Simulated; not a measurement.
Reaction (substitution at a C–B bond): `ClB[CH2][SnH3]` + NH₃ → `N[CH2][SnH3]` + `BCl`

Gas-phase electronic energies from the program, PBE0-D4/def2-TZVP geometries. CCSD(T)/CBS is the MP2 limit (def2-TZVPP, def2-QZVPP) plus CCSD(T) − MP2 in def2-TZVPP, frozen cores. This one scheme is used for every species. DFT in def2-TZVPP. B3LYP here is the variant with VWN-RPA as its local correlation; programs differ in this. Elements past krypton have def2 core potentials. For Sn outer-core shells are correlated without core-valence functions, which leaves a few kJ/mol of doubt a bond. Each species was taken in one conformer, which may not be the lowest.

Task: Is it downhill or uphill in electronic energy at CCSD(T)/CBS, and by how much? (Best estimate.)

Result: The calculation gave: Uphill: ΔE = +137.6 kJ/mol.

Task: What do these levels give: ωB97M-V, r2SCAN, B3LYP, HF/def2-TZVPP, CCSD(T)/def2-TZVPP, MP2/def2-QZVPP? (An estimate is asked.)

Result: Computed: ωB97M-V 134.1, r2SCAN 139.2, B3LYP 126.2, HF/def2-TZVPP 119.2, CCSD(T)/def2-TZVPP 134.1, MP2/def2-QZVPP 143.7 kJ/mol.

Largest T1 diagnostic among the species: 0.012.

In def2-TZVPP, CCSD(T) changes the Hartree–Fock value by +14.9 kJ/mol (the triples alone add +2.4 kJ/mol) and MP2 changes it by +22.4 kJ/mol. The D4 term adds +5.3 kJ/mol with B3LYP and +3.0 kJ/mol with PBE0; it sums over pairs of atoms, weighted by their polarisabilities, and B3LYP, whose exchange is more repulsive, gets the larger term.

Wall times of runs on species here (4 to 10 atoms): PBE0-D4/def2-TZVPP single point (4 runs), 0.46 to 2.9 s each; wB97M-V/def2-TZVPP single point (4 runs), 1.9 to 12 s each; PBE0-D4/def2-TZVP relaxation (4 runs), 2.4 to 63 s each; CCSD(T)/def2-TZVPP single point (4 runs), 1.1 s to 2.5 min each. They ran on 2 to 4 threads of various AMD EPYC and Arm Neoverse processors (where recorded). Some hosts were shared with other jobs. The program was a development build.
